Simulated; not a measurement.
Results of a calculation; reference values are marked as such.
Se28+, configuration [He] 2s2 2p2 (the NIST ground configuration). Level of theory: Dirac Kohn-Sham, PBE, spin-unpolarised, spherical densities, finite nucleus; open shells fill j = l - 1/2 first; Fermi nuclear charge, rms radius 4.14 fm (a radial shooting solver on a logarithmic mesh with Libxc functionals).

Unscreened Slater integrals over Kohn-Sham orbitals (cm^-1). Large and small components are both included. Empty in this configuration: 2p3/2.

| integral | value |
|---|---|
| F0(2p1/2,2p1/2) | 1278100 |
| F0(2p1/2,2s1/2) | 1153200 |
| G1(2p1/2,2s1/2) | 637440 |
| F0(2p1/2,1s1/2) | 1733400 |
| G1(2p1/2,1s1/2) | 324860 |
| F0(2p1/2,2p3/2) | 1264400 |
| G2(2p1/2,2p3/2) | 597870 |
| F0(2s1/2,2s1/2) | 1076100 |
| F0(2s1/2,1s1/2) | 1513400 |
| G0(2s1/2,1s1/2) | 155450 |
| F0(2s1/2,2p3/2) | 1143700 |
| G1(2s1/2,2p3/2) | 642080 |
| F0(1s1/2,1s1/2) | 4701900 |
| F0(1s1/2,2p3/2) | 1690500 |
| G1(1s1/2,2p3/2) | 316780 |
| F0(2p3/2,2p3/2) | 1251200 |
| F2(2p3/2,2p3/2) | 600030 |

Run time: the calculation behind this took 0.04 s (wall time) on one thread (processor not recorded).
